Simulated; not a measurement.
The numbers below are computed, except where a source is named.
Excited configurations of Th36+: one electron is placed in a higher orbital outside [Kr] 4d10 4f7. The ground configuration is [Kr] 4d10 4f8. Code: a radial shooting solver on a logarithmic mesh with Libxc functionals. Model: scalar-relativistic Kohn-Sham, PBE, spin-polarised, spherical densities, finite nucleus; open shells are filled with parallel spins first (spin-orbit coupling, left out, can overturn this in heavy ions); Fermi nuclear charge, rms radius 5.7848 fm. Excitation = E - E(ground); binding = E(ion) - E, where the ion is the core of charge +37; n* = 37/sqrt(2 binding) in atomic units. These energies are relativistic, and a one-electron ion of charge +37 with no core already has n* below n in this formula (scalar-relativistic equation, point nucleus: 5s 4.968, 5p 4.981, 5d 4.991, 5f 4.995, 6s 5.967, 6p 5.980, 6d 5.990, 6f 5.994, 7s 6.967, 7p 6.980, 7d 6.989, 7f 6.993). The quantum defect is therefore taken as that value minus n*, so that it holds no relativistic shift of the bare ion.

| outer orbital | excitation (eV) | binding (eV) | n* | quantum defect | eigenvalue (eV) | <r> (bohr) |
|---|---|---|---|---|---|---|
| 5s | 227.50 | 1305.0 | 3.778 | 1.190 | -1287.0 | 0.5907 |
| 5p | 355.06 | 1177.4 | 3.977 | 1.004 | -1160.7 | 0.6293 |
| 5d | 491.90 | 1040.6 | 4.231 | 0.760 | -1024.5 | 0.6608 |
| 5f | 628.41 | 904.06 | 4.539 | 0.456 | -887.99 | 0.6784 |
| 6s | 721.67 | 810.79 | 4.793 | 1.174 | -801.44 | 0.9425 |
| 6p | 785.51 | 746.96 | 4.994 | 0.987 | -738.28 | 0.9980 |
| 6d | 856.02 | 676.44 | 5.247 | 0.743 | -668.09 | 1.051 |
| 6f | 926.34 | 606.12 | 5.543 | 0.451 | -597.83 | 1.093 |
| 7s | 977.41 | 555.06 | 5.793 | 1.174 | -548.49 | 1.371 |
| 7p | 1014.4 | 518.07 | 5.996 | 0.984 | -511.89 | 1.443 |
| 7d | 1055.9 | 476.60 | 6.252 | 0.738 | -470.77 | 1.517 |
| 7f | 1097.2 | 435.26 | 6.542 | 0.452 | -429.63 | 1.582 |

The Delta-SCF ionisation energy is 1532.5 eV (NIST Atomic Spectra Database: 1530 eV, theoretical). Self-interaction in the functional shifts the binding energies and quantum defects, so they are the method's values and not measured ones. Open shells are spherical and high-spin; term and fine-structure splittings are not resolved. Spin-orbit splitting is averaged out at the scalar-relativistic level.

Time and hardware: 14 timed runs behind this took 0.18 to 0.2 s of wall time each (median 0.2 s), on one thread (processor not recorded).
